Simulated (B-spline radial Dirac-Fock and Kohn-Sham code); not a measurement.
## Compton profile of Ac⁴⁰⁺

System: actinium as Ac⁴⁰⁺ in the configuration 1s2 2s2 2p6 3s2 3p6 3d10 4s2 4p6 4d10 4f3.

Input of the calculation (task.json; shells as n, l, electrons):

```json
{"items": [{
  "Z": 89,
  "q": 40,
  "cfg": [[1, 0, 2], [2, 0, 2], [2, 1, 6], [3, 0, 2], [3, 1, 6], [3, 2, 10], [4, 0, 2], [4, 1, 6], [4, 2, 10], [4, 3, 3]],
  "A": 227,
  "rrms": 5.6697,
  "do": ["scatter"],
  "s": [0.0, 0.05, 0.1, 0.15, 0.2, 0.25, 0.3, 0.35, 0.4, 0.45, 0.5, 0.6, 0.7, 0.8, 0.9, 1.0, 1.1, 1.2, 1.4, 1.6, 1.8, 2.0, 2.5, 3.0, 3.5, 4.0, 5.0, 6.0],
  "pz": [0, 0.1, 0.15, 0.21, 0.31, 0.46, 0.67, 0.98, 1.4, 2.1, 3.0, 4.5, 6.5, 9.5, 14.0, 20.0, 30.0, 43.0, 63.0, 93.0, 140.0],
  "hv_scatter": [5000, 8047.8, 20000, 30000, 50000, 100000, 200000, 1000000]
}]}
```

Run with: `python xray_run.py task.json out`

Method: the impulse approximation on relativistic Hartree-Fock (Dirac-Fock) wave functions, averaged over the configuration. Computed with an atomic code on a B-spline grid. pz is in atomic units of momentum; subshell profiles are per electron, for a selection of subshells; open shells are spread over both j values by their weights.

| pz | J total | J 3s1/2 | J 4p3/2 | J 4d5/2 | J 4f7/2 |
| --- | --- | --- | --- | --- | --- |
| 3 | 1.955 | 0.0516 | 0.0684 | 0.0562 | 0.0427 |
| 4.5 | 1.735 | 0.0423 | 0.0513 | 0.0525 | 0.0423 |
| 6.5 | 1.361 | 0.0288 | 0.0245 | 0.0393 | 0.0393 |
| 9.5 | 0.8751 | 0.0135 | 0.00754 | 0.0153 | 0.0278 |
| 14 | 0.5061 | 0.00527 | 0.00609 | 0.00326 | 0.0106 |
| 20 | 0.2799 | 0.00466 | 0.00181 | 0.00272 | 0.00216 |
| 30 | 0.1161 | 0.00207 | 0.000461 | 0.000971 | 0.000159 |
| 43 | 0.04565 | 0.000307 | 0.000323 | 0.000154 | 8.61e-06 |
| 63 | 0.01578 | 0.000148 | 8.11e-05 | 1.16e-05 | < 1e-6 |
| 93 | 0.005180 | 9.40e-05 | 1.04e-05 | < 1e-6 | < 1e-6 |
| 140 | 0.001443 | 2.92e-05 | < 1e-6 | < 1e-6 | < 1e-6 |

Question: What is the peak value J(0), and which subshell contributes most to it?

Answer: J(0) = 2.126. The 4d5/2 subshell gives the largest part, 16 %.

Mean momentum ⟨p⟩ by subshell (a.u.): 1s1/2 105, 2s1/2 37.2, 2p1/2 48.4, 2p3/2 39.7, 3s1/2 18.7, 3p1/2 22.2, 3p3/2 19.7, 3d3/2 23.6, 3d5/2 22.8, 4s1/2 10.7, 4p1/2 12.0, 4p3/2 11.1, 4d3/2 12.5, 4d5/2 12.2, 4f5/2 13.6, 4f7/2 13.4.
